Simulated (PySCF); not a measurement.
C₇H₅F (charge +1 and doublet state).
Geometry (GFN2-xTB, Å), atoms numbered from 1 in this order:
```
atom  x, y, z in Å
C1     3.198   -0.305   -0.137
C2     1.990   -0.224   -0.087
C3     0.606   -0.131   -0.028
C4    -0.140    1.064    0.008
F5     0.351    2.259   -0.006
C6    -1.586    0.774    0.069
C7    -1.598   -0.716    0.064
C8    -0.330   -1.210    0.007
H9     4.250   -0.378   -0.181
H10   -2.136    1.208   -0.776
H11   -2.061    1.203    0.961
H12   -2.504   -1.296    0.098
H13   -0.045   -2.247   -0.010
```

Identity: `[C](=[CH+])C1C=CCC=1F` [radical] (charge +1).

Computed with UKS B3LYP, pcH-1 on C F H, non-relativistic, mean-field spin-orbit, GIAO (PySCF 2.14.0). Geometry: GFN2-xTB; no solvent, vibrations or thermal averaging. The geometry wasn't refined by DFT: couplings that depend on bond lengths, twists or pyramidal angles can differ widely from those at the functional's own minimum, by a factor of two or more for some ions and for spin on atoms past the first row. No stability test was run, so a lower SCF solution isn't excluded.

Principal values of hyperfine tensors in MHz (contact and dipolar terms together), for some of the nuclei:

| atom | isotope | A1 | A2 | A3 |
| --- | --- | --- | --- | --- |
| F5 | 19F | -93.14 | -78.66 | 436.96 |
| C7 | 13C | -1.51 | -0.08 | 84.47 |
| H12 | 1H | -39.51 | -27.28 | -9.33 |
| C2 | 13C | -22.69 | -18.80 | -13.85 |
| H9 | 1H | -25.76 | -19.35 | -7.25 |
| C6 | 13C | -18.49 | -17.37 | -16.41 |
| C1 | 13C | -2.38 | 0.17 | 50.27 |
| C8 | 13C | -15.47 | -15.39 | -14.23 |

Question: Give the isotropic coupling of each nucleus in MHz and in mT (g = 2.0034), and the anisotropic part.

Answer: a_iso is a third of the trace, T = A − a_iso, and a(mT) = a(MHz)/(g × 13.996).

```csv
atom,a_iso (MHz),a_iso (mT),T1,T2,T3
F5,88.39,3.152,-181.53,-167.05,348.58
C7,27.63,0.985,-29.14,-27.70,56.85
H12,-25.37,-0.905,-14.13,-1.91,16.04
C2,-18.45,-0.658,-4.24,-0.36,4.59
H9,-17.45,-0.622,-8.30,-1.90,10.20
C6,-17.42,-0.621,-1.07,0.06,1.01
C1,16.02,0.571,-18.40,-15.85,34.25
C8,-15.03,-0.536,-0.44,-0.36,0.80
```

Question: What spin density at the nucleus of C8 lies behind its contact coupling (g_N = 1.40482)?

Answer: a_FC = (2μ0/3) gₑ μB g_N μN ρ(0)/(2S·h) = 800.24 MHz × g_N × ρ(0)/(2S), with ρ in bohr⁻³. With a_FC = -15.03 MHz and 2S = 1, ρ(0) = -0.01337 bohr⁻³.

Question: C4 (13C, g_N = 1.40482) isn't in the table. Its spin density at the nucleus is 0.03032 bohr⁻³. What is its contact coupling?

Answer: By the same relation, a_FC = 34.1 MHz. Its full tensor has the principal values -3.88, -3.21, 109.34 MHz.

Question: Which nucleus of the table has the largest anisotropic coupling, and what is its form?

Answer: F5: -181.5, -167.0, 348.6 MHz, nearly axial, close to the ratio −1:−1:+2.

Question: In a single crystal, with the field along each principal axis of the tensor of F5 in turn, what first-order splitting does this nucleus give (isotropic g, quadrupole terms neglected)?

Answer: 2 lines (I = 1/2), spaced by |A_i|/(g × 13.996): 3.32, 2.81, 15.58 mT along the axes of A1, A2 and A3.

The SMILES draws the unpaired electron on C2; the largest computed Mulliken spin population is on C4 (0.39 against -0.04).

Run time: the PySCF run behind this (13 atoms in its input) took 60 s of wall time on one thread of Arm Neoverse V1, with a peak memory of 0.96 GiB. The host was shared with other jobs, which can slow a run.
